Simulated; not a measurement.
Values are calculated unless marked as measured or tabulated.
Ra LXII, configuration [Ar] 3d9. Code: a radial shooting solver on a logarithmic mesh with Libxc functionals. Model: non-relativistic Kohn-Sham, TPSS, spin-polarised, spherical densities, point nucleus; open shells are filled with parallel spins first (spin-orbit coupling, left out, can overturn this in heavy ions); meta-GGA in the generalised Kohn-Sham scheme; relativity is left out, which matters for an element this heavy.

Unscreened Slater integrals over Kohn-Sham orbitals (eV). They are taken over the spin-up orbitals.

F0(3d,3d): 172.18
F2(3d,3d): 89.182
F4(3d,3d): 57.728
F0(3d,3p): 156.89
F2(3d,3p): 74.918
G1(3d,3p): 77.339
G3(3d,3p): 52.411
F0(3d,3s): 151.45
G2(3d,3s): 54.541
F0(3p,3p): 147.94
F2(3p,3p): 74.654
F0(3p,3s): 143.45
G1(3p,3s): 91.477
F0(3s,3s): 139.82

Derived for the open shells (J is the average intra-shell exchange parameter used in DFT+U). 3d: Racah B = F2/49 - 5 F4/441 = 1.166 eV, C = 35 F4/441 = 4.582 eV, C/B = 3.93, F4/F2 = 0.647, J = (F2 + F4)/14 = 10.49 eV.

Run time: the calculation behind this took 0.1 s of wall time on one thread (processor not recorded).
